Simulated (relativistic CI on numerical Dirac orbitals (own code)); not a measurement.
Forbidden transitions in Fm C

Calculated at this level of theory: Dirac equation for one electron, model QED (radiative potential, 1s self-energy scaled to tabulated hydrogen-like ionisation energies) (own radial code, finite nucleus).

CI space: 1s, 2s, 2p, 3s, 3p, 3d, 4s, 4p, 4d, 4f, 5s, 5p, 5d, 5f, 5g, 6s, 6p, 6d. Levels of other configurations are missing.

```tsv
λ vac (Å)	Lower	Upper	Type	A (s⁻¹)	log gf
0.0790	1s 2S_1/2 [1]	6d 2D_5/2 [30]	E2	6.90e+13	-3.41
0.0790	1s 2S_1/2 [1]	6d 2D_3/2 [28]	E2	9.05e+13	-3.47
0.0791	1s 2S_1/2 [1]	6s 2S_1/2 [27]	M1	2.81e+13	-4.28
0.0799	1s 2S_1/2 [1]	5d 2D_5/2 [22]	E2	1.13e+14	-3.19
0.0799	1s 2S_1/2 [1]	5d 2D_3/2 [19]	E2	1.50e+14	-3.24
0.0801	1s 2S_1/2 [1]	5s 2S_1/2 [18]	M1	4.82e+13	-4.03
0.0815	1s 2S_1/2 [1]	4d 2D_5/2 [15]	E2	1.98e+14	-2.93
0.0816	1s 2S_1/2 [1]	4d 2D_3/2 [12]	E2	2.66e+14	-2.97
0.0821	1s 2S_1/2 [1]	4s 2S_1/2 [11]	M1	9.26e+13	-3.73
0.0852	1s 2S_1/2 [1]	3d 2D_5/2 [9]	E2	3.44e+14	-2.65
0.0855	1s 2S_1/2 [1]	3d 2D_3/2 [7]	E2	4.75e+14	-2.68
0.0867	1s 2S_1/2 [1]	3s 2S_1/2 [6]	M1	2.05e+14	-3.34
0.1043	1s 2S_1/2 [1]	2s 2S_1/2 [3]	M1	5.00e+14	-2.79
0.3392	2p 2P°_1/2 [2]	5f 2F°_5/2 [21]	E2	3.10e+13	-2.49
0.3708	2p 2P°_1/2 [2]	4f 2F°_5/2 [14]	E2	4.35e+13	-2.27
0.4173	2p 2P°_3/2 [4]	5f 2F°_7/2 [24]	E2	3.68e+13	-2.11
0.4655	2p 2P°_3/2 [4]	4f 2F°_7/2 [16]	E2	5.44e+13	-1.85
1.1992	3d 2D_3/2 [7]	5g 2G_7/2 [23]	E2	1.03e+13	-1.75
1.2555	3d 2D_5/2 [9]	5g 2G_9/2 [25]	E2	1.10e+13	-1.59
```

Terms are leading LS components. Brackets give the number of a level in order of energy, since labels repeat. The list gives strong lines, with weight on those to low levels. Levels whose partners in the same complex of configurations lie outside the list can be far off, and so can their lines. Rates are taken at the computed energies, electric ones in the length gauge.

Run time: a run of the calculation behind this took 1.8 s of wall time on one thread (processor not recorded).
